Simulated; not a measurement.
The numbers below are computed, except where a source is named.
The radium ion Ra4+, configuration [Xe] 4f14 5d10 6s1 6p4 6d1 (not the ground configuration). Code: a radial shooting solver on a logarithmic mesh with Libxc functionals. Model: scalar-relativistic Kohn-Sham, B86b exchange with PBE correlation, spin-unpolarised, spherical densities, finite nucleus; Fermi nuclear charge, rms radius 5.7211 fm.

Unscreened Slater integrals over Kohn-Sham orbitals (hartree).

F0(6d,6d): 0.35213
F2(6d,6d): 0.19287
F4(6d,6d): 0.13190
F0(6d,6p): 0.39493
F2(6d,6p): 0.19813
G1(6d,6p): 0.21616
G3(6d,6p): 0.13850
F0(6d,6s): 0.41209
G2(6d,6s): 0.11323
F0(6d,5d): 0.44231
F2(6d,5d): 0.11293
F4(6d,5d): 0.051503
G0(6d,5d): 0.022702
G2(6d,5d): 0.030021
G4(6d,5d): 0.025715
F0(6p,6p): 0.47068
F2(6p,6p): 0.26000
F0(6p,6s): 0.50717
G1(6p,6s): 0.32309
F0(6p,5d): 0.56821
F2(6p,5d): 0.19739
G1(6p,5d): 0.063508
G3(6p,5d): 0.059753
F0(6s,6s): 0.55914
F0(6s,5d): 0.65452
G2(6s,5d): 0.12122
F0(5d,5d): 0.91173
F2(5d,5d): 0.48422
F4(5d,5d): 0.32874

Derived for the open shells (J is the average intra-shell exchange parameter used in DFT+U). 6p: J = F2/5 = 0.05200 hartree. 6d: Racah B = F2/49 - 5 F4/441 = 0.002441 hartree, C = 35 F4/441 = 0.01047 hartree, C/B = 4.29, F4/F2 = 0.684, J = (F2 + F4)/14 = 0.02320 hartree.

Time and hardware: the calculation behind this needed 0.17 s of wall time on one thread (processor not recorded).
